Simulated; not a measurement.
A set of 12 reactions (isomerisation), with CCSD(T)/CBS values in kJ/mol:

```
                                         reaction      ΔE
      `[OH][AlH][NH][SiH3]` → `O[SiH2][NH][AlH2]`    31.6
        `C=C(C)CC(C)(C)C` → `C[C@@H]1CCCC[C@H]1C`   -68.0
                         `FC1C=NC1` → `C=C=C(N)F`    17.8
`F[CH](F)[GeH2][SiH3]` → `F[CH2][GeH]([F])[SiH3]`  -112.3
         `BN([SiH3])[SiH2]F` → `B[SiH2][SiH](N)F`   195.0
                  `BC(C)B[SiH3]` → `BB(C)C[SiH3]`   -54.9
                      `FC1(F)C=CC1` → `CC#CC(F)F`    34.6
        `C=C(C)CC(C)(C)C` → `CC[C@@H]1CCC[C@H]1C`   -54.1
                               `BOC=N` → `NB1CO1`   -86.4
      `O=C(/C=C/O)C(F)(F)F` → `O=CCC(=O)C(F)(F)F`     0.4
                       `[Se]=C1CC1` → `C#CC[SeH]`    -2.8
                            `CCCC(C)O` → `CCCOCC`    46.9
```

Isolated molecules relaxed with PBE0-D4/def2-TZVP; ΔE leaves out vibrations. CBS: MP2 limit from def2 TZ/QZ plus the TZ coupled-cluster correction, frozen cores. DFT in def2-TZVPP. B3LYP here is the variant with VWN-RPA as its local correlation; programs differ in this. For Ge, Se outer-core shells are correlated without core-valence functions, which leaves a few kJ/mol of doubt a bond. Scalar relativity is left out up to krypton. One conformer a species, not always the lowest.

Problem. Give the mean, mean absolute and largest difference (level minus CCSD(T)/CBS, kJ/mol) for: PBE-D4, r2SCAN-D4, PBE0-D4, B2PLYP, PBE, r2SCAN, PBE0, B3LYP, MP2/def2-TZVPP, CCSD/def2-TZVPP, CCSD(T)/def2-TZVPP, HF/def2-QZVPP, MP2/def2-QZVPP, CCSD/CBS(def2). (Best estimate.)

Solution. The program gave:
| level | mean | mean absolute | largest |
| --- | --- | --- | --- |
| PBE-D4 | -1.5 | 11.3 | -34.9 |
| r2SCAN-D4 | -0.9 | 8.6 | 21.2 |
| PBE0-D4 | -1.9 | 11.4 | 24.0 |
| B2PLYP | -1.7 | 5.4 | -16.9 |
| PBE | -2.0 | 11.8 | -36.5 |
| r2SCAN | -1.0 | 8.8 | 21.3 |
| PBE0 | -2.3 | 11.7 | -25.0 |
| B3LYP | -2.5 | 9.1 | -26.5 |
| MP2/def2-TZVPP | -0.7 | 5.0 | 16.8 |
| CCSD/def2-TZVPP | -1.2 | 3.5 | -6.7 |
| CCSD(T)/def2-TZVPP | 0.4 | 2.2 | 4.8 |
| HF/def2-QZVPP | -1.9 | 11.9 | 31.2 |
| MP2/def2-QZVPP | -0.9 | 5.2 | 15.9 |
| CCSD/CBS(def2) | -1.5 | 1.9 | -4.7 |

The largest T1 diagnostic in the set is 0.015, for `[Se]=C1CC1` (customary mark 0.02).

CCSD(T)/CBS is a level of theory with its own doubt, and the functionals carry their triple-zeta basis error, so these figures describe this set and don't rank the functionals.

Wall-clock times of runs on species here (8 to 24 atoms): PBE-D4/def2-TZVPP single point (23 runs), 1.5 to 12 s each on 2 to 4 threads, plus one NVIDIA H100 GPU for 7 of the runs; r2SCAN-D4/def2-TZVPP single point (23 runs), 2.3 to 12 s each on 2 to 4 threads, plus one NVIDIA H100 GPU for 7 of the runs; PBE0-D4/def2-TZVP relaxation (23 runs), 11 to 64 s each on 2 to 4 threads, plus one NVIDIA H100 GPU for 9 of the runs; PBE0-D4/def2-TZVP vibrational analysis (13 runs), 77 s to 4.3 min each on 2 to 4 threads, plus one NVIDIA H100 GPU for 2 of the runs. They ran on various AMD EPYC, Arm Neoverse and Intel Xeon processors (where recorded). Some hosts and some GPUs were shared, and the program was a development build.
